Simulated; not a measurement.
Program: an electronic-structure code.

input.yaml

```yaml
crystal:
  periodic: [false, false, false]
  atoms:
    - { symbol: Si, position_ang: [-0.180676, 0.368095, -0.04283] }
    - { symbol: Cl, position_ang: [-0.204467, 0.89821, 2.002015] }
    - { symbol: Si, position_ang: [2.042649, 0.251006, -0.771852] }
    - { symbol: H, position_ang: [2.23794, -0.906941, -1.666034] }
    - { symbol: H, position_ang: [2.323779, 1.475228, -1.564267] }
    - { symbol: H, position_ang: [3.008322, 0.213681, 0.339754] }
    - { symbol: "N", position_ang: [-1.014939, 1.512579, -1.011901] }
    - { symbol: H, position_ang: [-2.007826, 1.604561, -0.948499] }
    - { symbol: H, position_ang: [-0.589502, 2.384202, -1.249635] }
    - { symbol: H, position_ang: [-0.954547, -0.876808, -0.095555] }
    - { symbol: "N", position_ang: [1.464912, -2.263142, 1.195964] }
    - { symbol: H, position_ang: [0.91173, -3.069341, 0.972383] }
    - { symbol: H, position_ang: [2.418408, -2.566725, 1.263821] }
    - { symbol: H, position_ang: [1.186417, -1.954004, 2.108638] }
magnetization:
  spin_polarized: true
  initial_magnetization: 1
basis:
  gaussian: { orbitals: "6-31G*" }
hamiltonian:
  xc: hf
neb:
  order_check: false
  images: 5
  f_tol: 0.05
  max_iterations: 8
  max_displacement: 0.02
  optimiser: lbfgs
  final_atoms:
    - { symbol: Si, position_ang: [0.26113561, -0.49403596, -0.62443383] }
    - { symbol: Cl, position_ang: [0.92456934, 0.26577179, 3.45712692] }
    - { symbol: Si, position_ang: [2.41648774, 0.30159374, -1.13891957] }
    - { symbol: H, position_ang: [3.36226652, -0.82656597, -1.31010378] }
    - { symbol: H, position_ang: [2.37916388, 1.06390073, -2.40652586] }
    - { symbol: H, position_ang: [2.94065591, 1.18484448, -0.07543721] }
    - { symbol: "N", position_ang: [-0.89035936, 0.7148934, -0.23892869] }
    - { symbol: H, position_ang: [-1.68261861, 0.90042924, -0.81294748] }
    - { symbol: H, position_ang: [-0.77632295, 1.38372585, 0.49213921] }
    - { symbol: H, position_ang: [-0.30564323, -1.18199949, -1.80703141] }
    - { symbol: "N", position_ang: [0.4419004, -1.54747044, 0.76858952] }
    - { symbol: H, position_ang: [-0.39082554, -2.02265481, 1.0651163] }
    - { symbol: H, position_ang: [1.20085283, -2.20230623, 0.75432303] }
    - { symbol: H, position_ang: [0.76093748, -0.46952533, 2.40903486] }
  initial_path:
    images:
      - { positions_ang: [[-0.180676, 0.368095, -0.04283], [-0.204467, 0.89821, 2.002015], [2.042649, 0.251006, -0.771852], [2.23794, -0.906941, -1.666034], [2.323779, 1.475228, -1.564267], [3.008322, 0.213681, 0.339754], [-1.014939, 1.512579, -1.011901], [-2.007826, 1.604561, -0.948499], [-0.589502, 2.384202, -1.249635], [-0.954547, -0.876808, -0.095555], [1.464912, -2.263142, 1.195964], [0.91173, -3.069341, 0.972383], [2.418408, -2.566725, 1.263821], [1.186417, -1.954004, 2.108638]] }
      - { positions_ang: [[-0.12062614, 0.24493931, -0.02750919], [-0.13251984, 0.60040747, 2.16237539], [2.05823226, 0.16743836, -0.76330524], [2.34136379, -1.0631415, -1.41521948], [2.26447535, 1.21385634, -1.71988513], [2.98900251, 0.37126804, 0.29742349], [-0.96433787, 1.50197688, -0.87544303], [-1.9667126, 1.54412597, -0.92572825], [-0.50784728, 2.39019036, -1.05902694], [-0.86587654, -0.98291604, -0.22263697], [1.34727766, -2.06810863, 1.02080194], [0.83264172, -2.92739968, 0.86761569], [2.31422886, -2.2281839, 1.18137985], [1.05289812, -1.69385199, 2.01115988]] }
      - { positions_ang: [[-0.06057627, 0.12178362, -0.01218839], [-0.06057268, 0.30260494, 2.32273579], [2.07381552, 0.08387071, -0.75475848], [2.44478759, -1.21934201, -1.16440495], [2.2051717, 0.95248469, -1.87550326], [2.96968302, 0.52885509, 0.25509297], [-0.91373674, 1.49137477, -0.73898507], [-1.92559921, 1.48369095, -0.90295751], [-0.42619256, 2.39617873, -0.86841888], [-0.77720608, -1.08902407, -0.34971893], [1.22964332, -1.87307526, 0.84563988], [0.75355345, -2.78545836, 0.76284837], [2.21004971, -1.8896428, 1.0989387], [0.91937924, -1.43369999, 1.91368175]] }
      - { positions_ang: [[-0.00052641, -0.00137208, 0.00313242], [0.01137448, 0.00480241, 2.48309618], [2.08939878, 0.00030307, -0.74621172], [2.54821138, -1.37554251, -0.91359043], [2.14586804, 0.69111303, -2.03112139], [2.95036353, 0.68644213, 0.21276246], [-0.8631356, 1.48077265, -0.6025271], [-1.88448581, 1.42325592, -0.88018676], [-0.34453785, 2.40216709, -0.67781082], [-0.68853562, -1.19513211, -0.4768009], [1.11200898, -1.67804189, 0.67047782], [0.67446517, -2.64351703, 0.65808106], [2.10587057, -1.5511017, 1.01649755], [0.78586036, -1.17354798, 1.81620363]] }
      - { positions_ang: [[0.08669427, -0.16559337, -0.20605633], [0.31577276, 0.0917922, 2.80777309], [2.19842843, 0.10073329, -0.87711433], [2.81956309, -1.19255033, -1.04576154], [2.22363332, 0.8153756, -2.15625621], [2.94712765, 0.85257625, 0.1166959], [-0.87221019, 1.22547956, -0.48132763], [-1.81719675, 1.24898036, -0.85777367], [-0.48846621, 2.06268668, -0.28782748], [-0.56090483, -1.19075457, -0.92021107], [0.88863945, -1.63451807, 0.70318172], [0.31936827, -2.43656296, 0.79375947], [1.80419799, -1.76816987, 0.92910604], [0.77755273, -0.93887376, 2.01381404]] }
      - { positions_ang: [[0.17391494, -0.32981467, -0.41524508], [0.62017105, 0.178782, 3.13245001], [2.30745808, 0.20116352, -1.00801695], [3.0909148, -1.00955815, -1.17793266], [2.3013986, 0.93963817, -2.28139103], [2.94389178, 1.01871036, 0.02062935], [-0.88128478, 0.97018648, -0.36012816], [-1.74990768, 1.0747048, -0.83536057], [-0.63239458, 1.72320627, 0.10215586], [-0.43327403, -1.18637703, -1.36362124], [0.66526993, -1.59099426, 0.73588562], [-0.03572864, -2.22960888, 0.92943789], [1.50252541, -1.98523805, 0.84171453], [0.76924511, -0.70419955, 2.21142445]] }
      - { positions_ang: [[0.26113561, -0.49403596, -0.62443383], [0.92456934, 0.26577179, 3.45712692], [2.41648774, 0.30159374, -1.13891957], [3.36226652, -0.82656597, -1.31010378], [2.37916388, 1.06390073, -2.40652586], [2.94065591, 1.18484448, -0.07543721], [-0.89035936, 0.7148934, -0.23892869], [-1.68261861, 0.90042924, -0.81294748], [-0.77632295, 1.38372585, 0.49213921], [-0.30564323, -1.18199949, -1.80703141], [0.4419004, -1.54747044, 0.76858952], [-0.39082554, -2.02265481, 1.0651163], [1.20085283, -2.20230623, 0.75432303], [0.76093748, -0.46952533, 2.40903486]] }
```

Run as:

```bash
$ dft run input.yaml --threads 2 --pin off --max-ram 3072MiB --backend cpu --events-out ev --progress --plain --runs-dir out
```

Task: Does this input run?

Result: The input was rejected before any iteration.

```
Error: a molecule whose nuclei and cores have a total charge of 68 cannot have a net charge of 0 together with 1 unpaired electrons
```

Timing: the run behind this (14 atoms in its input) lasted 0.03 s of wall time on 2 threads of Intel Xeon 6975P-C (Granite Rapids). The host was shared, so the time is rough. The program was a development build.
